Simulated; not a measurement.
Reactions of C$_{2}$H$_{5}$NTe (`C[Te]C=N`).

Calculated with an electronic-structure code (gas phase, PBE0-D4/def2-TZVP geometries, no zero-point term in ΔE). CCSD(T)/CBS adds triple-zeta CCSD(T) − MP2 to the extrapolated MP2 energy (def2 sets, frozen cores). This one scheme is used for every species. Double bonds are as drawn, so ΔE can hold a change between cis and trans. DFT in def2-TZVPP. def2 core potentials past Kr. For Ge, I, Sn, Te outer-core shells are correlated without core-valence functions, which leaves a few kJ/mol of doubt a bond. Scalar relativity is left out up to krypton. One conformer a species, not always the lowest.

| reaction | ωB97X-V (kJ/mol) | PBE0-D4 (kJ/mol) | CCSD/CBS(def2) (kJ/mol) | HF/CBS(def2) (kJ/mol) |
| --- | --- | --- | --- | --- |
| `C[Te]C=N` + `C[CH2][AlH][SiH3]` → `N=C[Te][SiH3]` + `C[CH2][AlH][CH3]` | -83 | -85 | -85 | -84 |
| `C[Te]C=N` + `OB(O)[SiH3]` → `C[Te]B(O)O` + `N=C[SiH3]` | -76 | -71 | -80 | -89 |
| `C[Te]C=N` + `F/C=C\I` → `C[Te]/C=C/F` + `N=CI` | -7 | -6 | -7 | -10 |
| `C[Te]C=N` + `CC=S` → `C[Te]C(C)=S` + `C=N` | -16 | -25 | -21 | 0 |
| `C[Te]C=N` + `N[SiH2]F` → `C[Te][SiH](N)F` + `C=N` | -72 | -75 | -75 | -75 |
| `C[Te]C=N` + `FBS` → `C[Te]BF` + `N=CS` | 21 | 18 | 23 | 24 |
| `C[Te]C=N` + `C[BH][GeH2][CH3]` → `CB[Te]C` + `[CH3][GeH2][CH]=N` | -91 | -91 | -94 | -90 |
| `C[Te]C=N` + `F[C](F)(F)[SnH3]` → `C[Te]C(F)(F)F` + `N=[CH][SnH3]` | 16 | 20 | 16 | 14 |
| `C[Te]C=N` + `N[SiH](O)F` → `C[Te][SiH](N)F` + `N=CO` | 34 | 26 | 49 | 46 |
| `C[Te]C=N` + `O[SiH3]` → `C[Te][SiH2]O` + `C=N` | -79 | -81 | -82 | -83 |

Problem. Give the CCSD(T)/CBS values in the same order. (Estimate.)

Solution. The program gave: -87, -78, -7, -27, -73, 23, -96, 17, 48, -80 kJ/mol.

Largest T1 diagnostic: 0.016, for `CC=S`.

Wall times of runs on species here (5 to 13 atoms): PBE0-D4/def2-TZVPP single point (28 runs), 0.65 to 6 s each; PBE0-D4/def2-TZVP vibrational analysis (17 runs), 11 s to 3.7 min each. They ran on 2 to 4 threads of various AMD EPYC, Arm Neoverse and Intel Xeon processors (where recorded). Some hosts were shared, and the program was a development build.
